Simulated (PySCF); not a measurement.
ClO, charge +1, triplet, at a GFN2-xTB geometry (a state made from the parent by changing its charge; the spin is typed, not shown lowest). Base run: WB97X/def2-SV(P) (PySCF).

Geometry (Å):
```xyz
2

Cl     0.0000     0.0000    -0.4631
O      0.0000     0.0000     0.9842
```
Charge +1, spin multiplicity 3.
Orbitals are unrestricted.
All else is at PySCF's defaults.
Base energy -534.66074 Eh.

Variants of this job, named by their change:

```csv
change,ΔE vs base (mEh),grid points,electrons on the grid
base,0.000,32968,24.00000
"grids.atom_grid = (75, 302)",0.010,27736,24.00000
grids.level = 0,70.774,2712,23.98675
grids.level = 4,0.006,56952,24.00000
"grids.atom_grid = (150, 974)",0.005,151200,24.00000
grids.level = 5,0.005,86032,24.00000
"grids.atom_grid = (50, 194)",-0.104,12744,23.99997
grids.prune = dft.gen_grid.sg1_prune,0.020,12880,24.00003
grids.level = 1,-0.111,11496,23.99997
grids.radi_method = delley,0.002,34384,24.00000
grids.becke_scheme = stratmann,0.001,32968,24.00000
```

Open shells are given as the SCF converged; they aren't shown to be the lowest states, and a large step between rows can be another state.
